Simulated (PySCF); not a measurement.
OSn, charge -1, doublet, at a GFN2-xTB geometry (such geometries of metal compounds can be far from the true shape) (a state made from the parent by changing its charge; the spin is typed, not shown lowest) (core potentials on Sn); B3LYP/def2-SVP, IEF-PCM(2-propanol) (PySCF).

The PySCF input:
```python
from pyscf import gto, scf, dft, solvent

mol = gto.Mole()
mol.atom = '''
    Sn   -0.00000000   -0.00000000   -0.26680010
    O     0.00000000    0.00000000    1.66750065
'''
mol.basis = 'def2-svp'
mol.ecp = {'Sn': 'def2-svp'}
mol.charge = -1
mol.spin = 1
mol.verbose = 4
mol.build()

mf = dft.UKS(mol)
mf.xc = 'b3lyp'
mf = mf.PCM()
mf.with_solvent.method = 'IEF-PCM'
mf.with_solvent.eps = 19.264
mf.kernel()
```

Output, abridged:

```
PySCF version 2.14.0

[INPUT] verbose = 4
[INPUT] num. atoms = 2
[INPUT] num. electrons = 31
[INPUT] charge = -1
[INPUT] spin (= nelec alpha-beta = 2S) = 1
[INPUT] symmetry False subgroup None
[INPUT] Mole.unit = angstrom
[INPUT] Symbol           X                Y                Z      unit          X                Y                Z       unit  Magmom
[INPUT]  1 Sn     0.000000000000   0.000000000000  -0.266800100000 AA    0.000000000000   0.000000000000  -0.504179119007 Bohr   0.0
[INPUT]  2 O      0.000000000000   0.000000000000   1.667500650000 AA    0.000000000000   0.000000000000   3.151119541034 Bohr   0.0

nuclear repulsion = 48.1492803649691
number of shells = 16
number of NR pGTOs = 85
number of NR cGTOs = 40
basis = def2-svp
ecp = {'Sn': 'def2-svp'}

******** <class 'pyscf.solvent._attach_solvent.PCMUKS'> ********
method = PCMUKS
initial guess = minao
damping factor = 0
level_shift factor = 0
DIIS = <class 'pyscf.scf.diis.CDIIS'>
diis_start_cycle = 1
diis_space = 8
diis_damp = 0
SCF conv_tol = 1e-09
SCF conv_tol_grad = None
SCF max_cycles = 50
direct_scf = True
direct_scf_tol = 1e-13
number electrons alpha = 16  beta = 15
XC library pyscf.dft.libxc version 7.1.2
    S. Lehtola, C. Steigemann, M. J. T. Oliveira, and M. A. L. Marques,  SoftwareX 7, 1–5 (2018)
XC functionals = b3lyp
    P. J. Stephens, F. J. Devlin, C. F. Chabalowski, and M. J. Frisch,  J. Phys. Chem. 98, 11623 (1994)
radial grids:
    Treutler-Ahlrichs [JCP 102, 346 (1995); DOI:10.1063/1.469408] (M4) radial grids

becke partition: Becke, JCP 88, 2547 (1988); DOI:10.1063/1.454033
pruning grids: <function nwchem_prune>
grids dens level: 3
symmetrized grids: False
atomic radii adjust function: <function treutler_atomic_radii_adjust>
small_rho_cutoff = 0
******** <class 'pyscf.solvent.pcm.PCM'> (In testing) ********

WARN: PCM is an experimental feature. It is still in testing.
Features and APIs may be changed in the future.

lebedev_order = 29 (302 grids per sphere)
eps = 19.264
frozen = False
Set gradient conv threshold to 3.16228e-05
tot grids = 36040
PCM E_diel = -0.212493333957652
Solvent Energy = -0.212493333957652
init E= -267.055899602079

PCM E_diel = -0.0971191225318653
Solvent Energy = -0.0971191225318653
cycle= 1 E= -288.78923587463  delta_E= -21.7  |g|= 1.46  |ddm|= 4.83
PCM E_diel = -0.107640416533954
Solvent Energy = -0.107640416533954
cycle= 2 E= -289.040052073715  delta_E= -0.251  |g|= 1.28  |ddm|= 4.24
PCM E_diel = -0.0871261456503203
Solvent Energy = -0.0871261456503203
cycle= 3 E= -289.528011495416  delta_E= -0.488  |g|= 0.441  |ddm|= 1.71
PCM E_diel = -0.120622680478013
Solvent Energy = -0.120622680478013
cycle= 4 E= -289.537472848349  delta_E= -0.00946  |g|= 0.414  |ddm|= 0.592
PCM E_diel = -0.0976483497065588
Solvent Energy = -0.0976483497065588
cycle= 5 E= -289.613677853556  delta_E= -0.0762  |g|= 0.00558  |ddm|= 0.296
PCM E_diel = -0.0969330213905356
Solvent Energy = -0.0969330213905356
cycle= 6 E= -289.61367963285  delta_E= -1.78e-06  |g|= 0.00655  |ddm|= 0.0139
PCM E_diel = -0.0972370951350386
Solvent Energy = -0.0972370951350386
cycle= 7 E= -289.613701422967  delta_E= -2.18e-05  |g|= 0.000788  |ddm|= 0.00544
PCM E_diel = -0.0972743643533877
Solvent Energy = -0.0972743643533877
cycle= 8 E= -289.613701994595  delta_E= -5.72e-07  |g|= 0.000222  |ddm|= 0.00129
PCM E_diel = -0.097261111641163
Solvent Energy = -0.097261111641163
cycle= 9 E= -289.613702238432  delta_E= -2.44e-07  |g|= 0.000109  |ddm|= 0.00127
PCM E_diel = -0.0972639211817692
Solvent Energy = -0.0972639211817692
cycle= 10 E= -289.613702302407  delta_E= -6.4e-08  |g|= 3.13e-05  |ddm|= 0.000765
PCM E_diel = -0.0972635514358235
Solvent Energy = -0.0972635514358235
cycle= 11 E= -289.613702311474  delta_E= -9.07e-09  |g|= 9.36e-06  |ddm|= 0.000336
PCM E_diel = -0.0972638622392399
Solvent Energy = -0.0972638622392399
cycle= 12 E= -289.613702312061  delta_E= -5.87e-10  |g|= 5.43e-06  |ddm|= 9.1e-05
PCM E_diel = -0.0972628243230737
Solvent Energy = -0.0972628243230737
Extra cycle  E= -289.613702311956  delta_E= 1.05e-10  |g|= 1.77e-05  |ddm|= 2.26e-05
converged SCF energy = -289.613702311956  <S^2> = 0.75222437  2S+1 = 2.0022231
```
